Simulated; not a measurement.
Values are calculated unless marked as measured or tabulated.
Exchange energies: the exact (Fock) value of the Kohn-Sham orbitals and density-functional approximations, as 100 (|E| - |E exact|)/|E exact|, negative where the magnitude is too small. Species: Mn [Ar] 3d5 4s2; Cn [Rn] 5f14 6d10 7s2; Cs+ [Xe]. Level of theory: non-relativistic Kohn-Sham, exchange-only B88, spin-polarised, spherical densities, point nucleus (a radial shooting solver on a logarithmic mesh with Libxc functionals). Every spin shell is full or empty, so the densities are truly spherical. Functionals are evaluated on that one density, not self-consistently.

| functional | Mn | Cn | Cs+ |
|---|---|---|---|
| exact (hartree) | -50.8485 | -595.205 | -183.925 |
| LDA | -6.41 | -3.28 | -4.69 |
| B88 | +0.26 | +0.02 | +0.01 |
| B86b | +0.31 | -0.05 | -0.03 |
| G96 | +0.42 | +0.45 | +0.35 |
| EV93 | +0.71 | -0.61 | -0.38 |
| SCAN | +0.41 | -0.06 | +0.14 |
| Tao-Mo | -0.23 | -0.84 | -0.84 |
| TASK | -2.72 | -1.62 | -2.20 |

Timing: 3 timed runs behind this took 0.23 to 0.52 s of wall time each, on one thread (processor not recorded).
